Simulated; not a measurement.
**Correcting a cheap level on molecular compounds of Cd**

The vertical ionisation energy (cation less neutral) in eV of 7 molecular compounds of Cd: x at MP2/def2-TZVPP, y at CCSD(T)/def2-TZVPP. Shapes, held fixed at every level: PBE0-D4/def2-TZVP. Programs: an electronic-structure code.

```
                         molecule  x (eV)  y (eV)
C2H7CdNO (SMILES C[N](C)[Cd][OH])    8.04    7.75
                      Cd(NH2)(OH)    9.57    9.32
                        Cd(NH2)Cl    9.83    9.58
                          Cd(OH)2   10.95   10.62
                          Cd(OH)F   11.37       ?
       CdClF (SMILES [F][Cd][Cl])   11.81   11.63
         CdF2 (SMILES [F][Cd][F])   13.60   13.18
```

Fit y = c + s·x to the known rows and predict y for Cd(OH)F.


1. Means of the 6 rows: x = 10.6333, y = 10.347.
2. Σ(Δx)² = 18.787, Σ(Δx·Δy) = 18.444, so the slope is 18.444/18.787 = 0.98174.
3. Intercept: 10.347 − (0.98174) × 10.6333 = -0.092. The largest residual of the fit is 0.13.
4. Cd(OH)F: -0.092 + 0.98174 × 11.37 = 11.07 eV.

CCSD(T)/def2-TZVPP gives 11.03 eV, so the prediction is off by +0.04 eV, within the largest residual. Uncorrected, MP2/def2-TZVPP misses it by +0.34 eV, and the other rows by 0.29 on average. The line removes about 90 % of this miss. Left out in turn, the other rows are missed by 0.10 eV on average, so much of the error is systematic among these molecules. Cations run unrestricted. For atoms past krypton def2 sets carry core potentials with scalar relativity. Outer-core shells of Cd are correlated, in sets that cover them unevenly.

Timing: 7 timed runs behind this (CCSD(T)/def2-TZVPP single point; inputs of 3 to 12 atoms) took 3.5 s to 10 min of wall time each (median 13 s), on 2 to 4 threads of various AMD EPYC and Arm Neoverse processors (where recorded), plus one NVIDIA H100 GPU for 2 of the runs. Launch command of the longest: `dft run in.yaml --threads 4 --pin off --events-out ev --progress --plain --max-ram 11315MiB`. Some hosts and some GPUs were shared with other jobs. The program was a development build.
